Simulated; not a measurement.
Program: an electronic-structure code.

Input file:

```yaml
crystal:
  periodic: [false, false, false]
  atoms:
    - { symbol: B, position_ang: [0.030252, -0.131882, 0.175047] }
    - { symbol: F, position_ang: [0.209087, 0.664602, 1.25642] }
    - { symbol: F, position_ang: [1.062678, -0.124547, -0.702324] }
    - { symbol: F, position_ang: [-1.192778, -0.029929, -0.39901] }
    - { symbol: "N", position_ang: [0.050443, -1.686996, 0.810407] }
    - { symbol: H, position_ang: [-0.0978, -2.364942, 0.079233] }
    - { symbol: H, position_ang: [0.93904, -1.873851, 1.248223] }
    - { symbol: H, position_ang: [-0.677323, -1.791955, 1.500003] }
basis:
  gaussian: { orbitals: def2-SVP }
hamiltonian:
  xc: hf
neb:
  order_check: false
  images: 5
  f_tol: 0.05
  max_iterations: 8
  optimiser: fire
  climbing: immediate
  final_atoms:
    - { symbol: B, position_ang: [0.11229527, -0.61090194, -0.50121074] }
    - { symbol: F, position_ang: [-0.40238527, 0.08115269, 2.66976515] }
    - { symbol: F, position_ang: [1.18127984, 0.08767676, -0.79663881] }
    - { symbol: F, position_ang: [-1.02380116, -0.29017828, -1.07078621] }
    - { symbol: "N", position_ang: [0.1780341, -1.66832406, 0.42768239] }
    - { symbol: H, position_ang: [-0.57346877, -2.32702409, 0.48705525] }
    - { symbol: H, position_ang: [1.06704503, -2.04573089, 0.69109605] }
  initial_path: idpp
```

Run as:

```bash
$ dft run input.yaml --threads 1 --pin off --max-ram 2048MiB --backend cpu --events-out ev --progress --plain --runs-dir out
```

Task: What happens when this is run?

Result: The input was rejected before any iteration.

```
Error: invalid value for `neb.final_atoms`: lists 7 atoms but crystal.atoms has 8 — the final endpoint must contain the same atoms in the same order
```

Timing: the run behind this (8 atoms in its input) lasted 0.02 s of wall time on one thread of AMD EPYC 9R45 (Zen 5). The host was shared, and the program was a development build.
